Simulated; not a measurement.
Input (r2SCAN/def2-TZVP):

Input:
```yaml
crystal:
  periodic: [false, false, false]
  atoms:
    - {symbol: Mo, position_ang: [0.15350287, -0.12639144, 0.15665129]}
    - {symbol: O, position_ang: [0.68955352, 0.55478088, -1.30182440]}
    - {symbol: O, position_ang: [-1.49544359, 0.10877417, 0.47940514]}
basis:
  gaussian:
    orbitals: def2-TZVP
hamiltonian:
  xc: {name: r2SCAN}
magnetization: {spin_polarized: true, initial_magnetization: 2}
relax: {f_tol: 0.003, max_steps: 100}
```

Output:

```
Functional definition: r2SCAN
integrals: 0.03 GiB planned
610 factors; their error is unknown
mean field: 0.34 GiB planned
mean field evaluation 1: about -5935.9822 eV, gradient 6.6e1 eV
mean field evaluation 2: about -5624.3280 eV, gradient 2.4e2 eV
mean field evaluation 4: about -5950.1353 eV, gradient 1.7e1 eV
mean field evaluation 8: about -5951.4333 eV, gradient 7.8e-2 eV
mean field evaluation 16: about -5951.4285 eV, gradient 4.6e-4 eV
mean field evaluation 32: about -5950.8595 eV, gradient 6.8e-1 eV
mean field -5951.42848559 eV, -218.7109628225 hartree, gradient 1.8e-5 eV, S^2 2.018107; 4 other end points of the search recorded, 0 dependent functions left out
the calculation of the forces begins
reference -5951.42851165 eV, -218.7109637799 hartree; 16, 14 occupied and 86, 88 virtual orbitals, 610 factors
relax step   1: F+E_penalty+E_count = -5951.42848559 eV  Δ(F+E_penalty+E_count) = +0.000e0 eV  max|allowed force component| = 1.158e-1 eV/Å  Δτ_max = 0.0000 Å  (117 SCF iters, accepted)
these checks for a lower state are left out or cut short: starts, cluster_reference, orbital_swaps, neighbouring_geometries, increment
integrals: 0.03 GiB planned
610 factors; their error is unknown
mean field: 0.34 GiB planned
mean field -5951.43021472 eV, -218.7110263667 hartree, gradient 9.1e-6 eV, S^2 2.017693; 0 other end points of the search recorded, 0 dependent functions left out
the calculation of the forces begins
reference -5951.43024086 eV, -218.7110273273 hartree; 16, 14 occupied and 86, 88 virtual orbitals, 610 factors
relax step   2: F+E_penalty+E_count = -5951.43021472 eV  Δ(F+E_penalty+E_count) = -1.729e-3 eV  max|allowed force component| = 5.361e-2 eV/Å  Δτ_max = 0.0098 Å  (42 SCF iters, accepted)
these checks for a lower state are left out or cut short: starts, cluster_reference, orbital_swaps, neighbouring_geometries, increment
integrals: 0.03 GiB planned
610 factors; their error is unknown
mean field: 0.34 GiB planned
mean field -5951.43034186 eV, -218.7110310391 hartree, gradient 9.2e-6 eV, S^2 2.017461; 0 other end points of the search recorded, 0 dependent functions left out
the calculation of the forces begins
reference -5951.43036803 eV, -218.7110320008 hartree; 16, 14 occupied and 86, 88 virtual orbitals, 610 factors
relax step   3: F+E_penalty+E_count = -5951.43034186 eV  Δ(F+E_penalty+E_count) = -1.271e-4 eV  max|allowed force component| = 1.975e-2 eV/Å  Δτ_max = 0.0033 Å  (45 SCF iters, accepted)
these checks for a lower state are left out or cut short: starts, cluster_reference, orbital_swaps, neighbouring_geometries, increment
integrals: 0.03 GiB planned
610 factors; their error is unknown
mean field: 0.34 GiB planned
mean field evaluation 64: about -5951.4303 eV, gradient 8.7e-5 eV
mean field -5951.43034960 eV, -218.7110313233 hartree, gradient 8.2e-6 eV, S^2 2.017501; 0 other end points of the search recorded, 0 dependent functions left out
the calculation of the forces begins
reference -5951.43037576 eV, -218.7110322850 hartree; 16, 14 occupied and 86, 88 virtual orbitals, 610 factors
relax step   4: F+E_penalty+E_count = -5951.43034960 eV  Δ(F+E_penalty+E_count) = -7.732e-6 eV  max|allowed force component| = 2.504e-3 eV/Å  Δτ_max = 0.0004 Å  (34 SCF iters, accepted)
integrals: 0.03 GiB planned
610 factors; their error is unknown
mean field: 0.34 GiB planned
mean field evaluation 96: about -5950.7994 eV, gradient 1.9e-1 eV
mean field -5951.43034960 eV, -218.7110313233 hartree, gradient 8.2e-6 eV, S^2 2.017501; 5 other end points of the search recorded, 0 dependent functions left out
the calculation of the forces begins
reference -5951.43037576 eV, -218.7110322850 hartree; 16, 14 occupied and 86, 88 virtual orbitals, 610 factors
Total energy: -5951.43037576 eV, -218.7110322850 hartree
Atom 0 at     0.158869    -0.130810     0.162127 Å, force    -0.002454     0.002020    -0.002504 eV/Å
Atom 1 at     0.677425     0.555062    -1.296862 Å, force     0.000221    -0.001216     0.002072 eV/Å
Atom 2 at    -1.488681     0.112911     0.468967 Å, force     0.002233    -0.000805     0.000432 eV/Å
Dipole moment:     0.530778    -0.437032     0.541664 e Å
```
